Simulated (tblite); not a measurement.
Species: C6H8N (doublet state).
SMILES with atom numbers: `[CH2:1][C@H:2]([NH2:3])[CH:4]=[C:5]1[CH:6]=[CH:7]1` (hydrogens: H8, H9 on C1; H10 on C2; H11, H12 on N3; H13 on C4; H14 on C6; H15 on C7)

Cartesian coordinates in Å at the GFN2-xTB level; atoms count from 1:
```xyz
15
C6H8N angstrom
C     -1.687    0.844    0.604
C     -1.070    0.133   -0.527
N     -1.971   -0.821   -1.151
C      0.175   -0.525    0.078
C      1.395   -0.095   -0.146
C      2.840   -0.135    0.003
C      2.340    0.800   -0.788
H     -2.299    0.305    1.303
H     -1.323    1.811    0.886
H     -0.745    0.838   -1.301
H     -1.463   -1.402   -1.811
H     -2.378   -1.428   -0.447
H     -0.011   -1.344    0.758
H      3.689   -0.600    0.444
H      2.505    1.628   -1.433
```

Level: GFN2-xTB in tblite, geometry and Hessian alike; calculated harmonic values, unscaled, isolated species. Against measured fundamentals such values can be off by several per cent, at times by over 20. One conformer, not necessarily the lowest. Open shells enter through the occupations alone, without spin polarisation, and single modes of such species can be off by tens of per cent.

Harmonic wavenumbers (cm⁻¹): 51.8, 140.8, 155.6, 215.3, 251.5, 296.3, 341.5, 423.8, 426.0, 497.8, 516.6, 716.6, 728.4, 789.1, 840.1, 860.9, 896.2, 932.9, 969.6, 969.9, 1009.0, 1045.2, 1148.6, 1179.0, 1219.8, 1289.7, 1328.6, 1404.6, 1557.8, 1611.8, 1924.8, 2913.8, 3053.9, 3128.1, 3175.3, 3211.4, 3233.8, 3381.0, 3413.7.

A = 6534, B = 1443, C = 1358 MHz; mass 94.066 u (most abundant isotopes); point group C1, symmetry number 1; spin multiplicity 2.

**Question.** Zero-point energy?

**Answer.** Half the sum of the wavenumbers: 25625 cm⁻¹ = 306.54 kJ/mol.

**Question.** What is S at 400 K and 1 bar for an ideal gas of classical rigid rotors and harmonic oscillators?

**Answer.** Translation 171.64, rotation 119.23, vibration 125.47, spin (R ln 2) 5.76: S = 422.1 J/(mol K).

**Question.** And Cp and H(400 K) − H(0)?

**Answer.** Cp = 170.46 J/(mol K), of which vibrations give 137.21 (their classical limit is 39 R = 324.3); H(400 K) − H(0) = 40.66 kJ/mol without the zero-point energy, 27.36 from vibrations.

**Question.** What must be added to the electronic energy to get the Gibbs energy at 400 K and 1 bar?

**Answer.** ZPE + [H(400 K) − H(0)] − T·S = 306.54 + 40.66 − 168.84 = 178.36 kJ/mol.

**Question.** How do the functions run with temperature in this model?

**Answer.** 
```json
{"T (K)": "50", "S (J/(mol K))": "234.7", "Cp (J/(mol K))": "45.7", "H − H(0) (kJ/mol)": "1.90", "G − H(0) (kJ/mol)": "-9.83", "ln q(vib)": "0.29"}
{"T (K)": "100", "S (J/(mol K))": "272.4", "Cp (J/(mol K))": "65.5", "H − H(0) (kJ/mol)": "4.68", "G − H(0) (kJ/mol)": "-22.56", "ln q(vib)": "1.00"}
{"T (K)": "298.15", "S (J/(mol K))": "376.9", "Cp (J/(mol K))": "137.8", "H − H(0) (kJ/mol)": "24.92", "G − H(0) (kJ/mol)": "-87.46", "ln q(vib)": "4.78"}
{"T (K)": "373.15", "S (J/(mol K))": "410.5", "Cp (J/(mol K))": "162.4", "H − H(0) (kJ/mol)": "36.19", "G − H(0) (kJ/mol)": "-117.00", "ln q(vib)": "6.31"}
{"T (K)": "500", "S (J/(mol K))": "463.0", "Cp (J/(mol K))": "196.6", "H − H(0) (kJ/mol)": "59.06", "G − H(0) (kJ/mol)": "-172.46", "ln q(vib)": "8.92"}
{"T (K)": "750", "S (J/(mol K))": "552.1", "Cp (J/(mol K))": "241.8", "H − H(0) (kJ/mol)": "114.32", "G − H(0) (kJ/mol)": "-299.71", "ln q(vib)": "13.87"}
{"T (K)": "1000", "S (J/(mol K))": "625.9", "Cp (J/(mol K))": "271.2", "H − H(0) (kJ/mol)": "178.67", "G − H(0) (kJ/mol)": "-447.22", "ln q(vib)": "18.45"}
```

q(vib) and H(0) count from the zero-point level.

**Question.** Which modes carry the vibrational entropy at 400 K?

**Answer.** 51.8 cm⁻¹: 22.30; 140.8 cm⁻¹: 14.06; 155.6 cm⁻¹: 13.25; 215.3 cm⁻¹: 10.64; 251.5 cm⁻¹: 9.43; 296.3 cm⁻¹: 8.17 J/(mol K); the other 33 give 47.62 together.

**Question.** Blend soft modes into free rotors: weight 1/[1 + (100 cm⁻¹/ν̃)⁴] for the oscillator and the rest for a rotor with moment μB/(μ + B), μ = h/(8π²ν), B = 10⁻⁴⁴ kg m². What vibrational entropy results?

**Answer.** 118.75 J/(mol K) in place of 125.47, which changes −T·S at 400 K by +2.69 kJ/mol.

Hindered rotation and anharmonicity are outside this model. Other conformers, if any are populated, would add a mixing term that is left out. The structure is chiral; the term R ln 2 for an equal mix with its mirror image is left out.

Cost: the GFN2-xTB harmonic vibrations run behind this (15 atoms in its input) needed 0.38 s of wall time on one thread of Arm Neoverse V1. The host was shared with other jobs, which can slow a run.
